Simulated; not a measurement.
## BSi28H36 nanodot (central Si replaced) (charge 0, multiplicity 2)

Level of theory: PBE-D3(BJ)/def2-SVP run with an electronic-structure code.

| Quantity | Result |
|---|---|
| highest occupied spin orbital | -5.81 eV |
| dipole moment | 0.19 D |
| vertical electron affinity (Delta-SCF) | 4.10 eV |
| total energy | -8146.0071 Ha |

```xyz
65

B      0.0066     0.1382    -0.0061
Si    -1.1015    -1.2345     1.0993
Si    -1.2062     1.2208    -1.2001
Si     1.1002    -1.2397    -1.0971
Si     1.2021     1.2209     1.2053
Si    -2.6206    -2.6533    -0.0329
Si    -2.6491     0.0297    -2.6505
Si    -2.5540     0.0005     2.5563
Si    -2.6355     2.7088    -0.0341
Si    -0.0251    -2.6594    -2.6194
Si     0.0303    -2.6576     2.6141
Si    -0.0416     2.7035    -2.6382
Si     0.0397     2.7063     2.6394
Si     2.6264    -2.6555     0.0281
Si     2.5553    -0.0061    -2.5578
Si     2.6506     0.0294     2.6497
Si     2.6344     2.7060     0.0355
Si    -4.0518    -1.4624    -1.4808
Si    -4.0115     1.4527     1.4096
Si    -1.4777    -4.1214    -1.4775
Si    -1.4775    -1.4683    -4.0466
Si    -1.4064     1.4517     4.0144
Si    -1.4487     4.1009     1.4552
Si     1.4812    -4.1216     1.4740
Si     1.4778    -1.4670     4.0464
Si     1.4028     1.4459    -4.0114
Si     1.4451     4.0978    -1.4519
Si     4.0527    -1.4640     1.4808
Si     4.0085     1.4471    -1.4068
H     -3.3958    -3.4071     1.0235
H     -3.4568     1.0114    -3.4675
H     -3.3088    -1.0713     3.3119
H     -3.4516     3.5182    -1.0142
H      1.0302    -3.4125    -3.3961
H     -1.0271    -3.4106     3.3884
H     -1.0253     3.5079    -3.4546
H      1.0237     3.5114     3.4547
H      3.4037    -3.4092    -1.0265
H      3.3109    -1.0762    -3.3146
H      3.4600     1.0108     3.4653
H      3.4521     3.5155     1.0141
H     -4.6590    -2.4373    -2.4619
H     -5.1752    -0.7816    -0.7493
H     -5.1301     0.7370     0.7068
H     -4.6135     2.3823     2.4373
H     -2.4479    -4.7470    -2.4502
H     -0.7574    -5.2216    -0.7482
H     -2.4615    -2.4450    -4.6465
H     -0.7523    -0.7916    -5.1767
H     -2.4346     2.3836     4.6125
H     -0.7081     0.7365     5.1363
H     -2.4336     4.6875     2.4396
H     -0.7552     5.2408     0.7616
H      0.7595    -5.2212     0.7451
H      2.4503    -4.7481     2.4471
H      0.7472    -0.7882     5.1717
H      2.4596    -2.4424     4.6517
H      0.7053     0.7323    -5.1347
H      2.4323     2.3777    -4.6077
H      0.7502     5.2356    -0.7565
H      2.4293     4.6867    -2.4357
H      4.6556    -2.4397     2.4638
H      5.1800    -0.7846     0.7539
H      5.1290     0.7334    -0.7050
H      4.6082     2.3769    -2.4360
```
Charge 0, spin multiplicity 2.
